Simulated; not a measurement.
Isolated molecules relaxed with PBE0-D4/def2-TZVP; ΔE leaves out vibrations. CBS: MP2 limit from def2 TZ/QZ plus the TZ coupled-cluster correction, frozen cores. This one scheme is used for every species. DFT in def2-TZVPP. B3LYP here is the variant with VWN-RPA as its local correlation; programs differ in this. def2 core potentials past Kr. For In outer-core shells are correlated without core-valence functions, which leaves a few kJ/mol of doubt a bond. One conformer a species, not always the lowest. Close contacts that the SMILES don't draw, and that count in the energies: In···F 2.64 Å in `FC[CH2][InH][SH]`.

Consider the formal exchange of groups at the In–C bond: `FC[CH2][InH][SH]` + `CC` → `C[CH2][InH][SH]` + `CCF`.

`FC[CH2][InH][SH]`:

Cartesian coordinates in Å:
```
F 1.731 0.195 0.282
C 1.190 -0.247 -0.962
C -0.307 -0.256 -0.875
In -0.713 0.997 0.858
S -1.548 -0.154 2.786
H 1.637 -1.228 -1.131
H 1.562 0.458 -1.708
H -0.713 -1.251 -0.692
H -0.771 0.154 -1.772
H -0.604 2.701 0.995
H -1.464 -1.369 2.220
```

`CC`:

Cartesian coordinates in Å:
```
C -0.578 -0.472 -0.141
C 0.578 0.472 0.141
H -0.291 -1.255 -0.846
H -0.924 -0.963 0.772
H -1.431 0.060 -0.570
H 0.291 1.255 0.846
H 0.924 0.963 -0.772
H 1.431 -0.060 0.571
```

`C[CH2][InH][SH]`:

```xyz
11

C     1.371    0.036    0.121
C     0.158    0.503    0.908
In   -1.738    0.027   -0.006
S    -1.592   -1.129   -2.105
H     1.407    0.484   -0.876
H     2.305    0.303    0.627
H     1.376   -1.049   -0.013
H     0.143    0.066    1.911
H     0.173    1.588    1.054
H    -3.354    0.323    0.493
H    -0.249   -1.151   -2.113
```

`CCF`:

```xyz
8

C     0.354   -0.682   -0.037
C    -0.286    0.678   -0.006
F    -1.446    0.641    0.751
H     1.269   -0.649   -0.635
H    -0.320   -1.417   -0.481
H     0.614   -1.011    0.971
H    -0.561    1.017   -1.009
H     0.376    1.424    0.446
```

Problem. Is it downhill or uphill in electronic energy at CCSD(T)/CBS, and by how much? (Best estimate.)

Solution. Computed: Uphill: ΔE = +14.1 kJ/mol.

Problem. What do these levels give: revPBE-D4, B3LYP-D4, ωB97X-V, LC-ωPBE, HF/def2-TZVPP, HF/def2-QZVPP? (Estimate.)

Solution. The program gave: revPBE-D4 10.2, B3LYP-D4 11.3, ωB97X-V 14.6, LC-ωPBE 13.8, HF/def2-TZVPP 11.6, HF/def2-QZVPP 11.2 kJ/mol.

Largest T1 diagnostic among the species: 0.013.

Leaving LDA and LC-ωPBE aside and taking each functional with its dispersion term where it has one, the values, not all of them listed here, spread over 5.7 kJ/mol, from revPBE-D4 to B97M-V. At CCSD(T), def2-SVP lies +6.0 kJ/mol from the extrapolated value and def2-TZVPP −0.9 kJ/mol.

Wall times of runs on species here (8 to 11 atoms): revPBE-D4/def2-TZVPP single point (4 runs), 0.6 to 2.6 s each on 2 to 4 threads; PBE0-D4/def2-TZVPP single point (4 runs), 0.65 to 4.3 s each on 2 to 4 threads; B3LYP-D4/def2-TZVPP single point (4 runs), 0.9 to 7 s each on 2 to 4 threads; B97M-V/def2-TZVPP single point (4 runs), 1.8 to 14 s each on 2 to 4 threads; CCSD(T)/def2-TZVPP single point (4 runs), 6 s to 6.7 min each on 2 to 4 threads; CCSD(T)/def2-QZVPP single point, 4.8 min on 2 threads. They ran on AMD EPYC 7B13 or Arm Neoverse V1 (where recorded). Some hosts were shared, and the program was a development build.
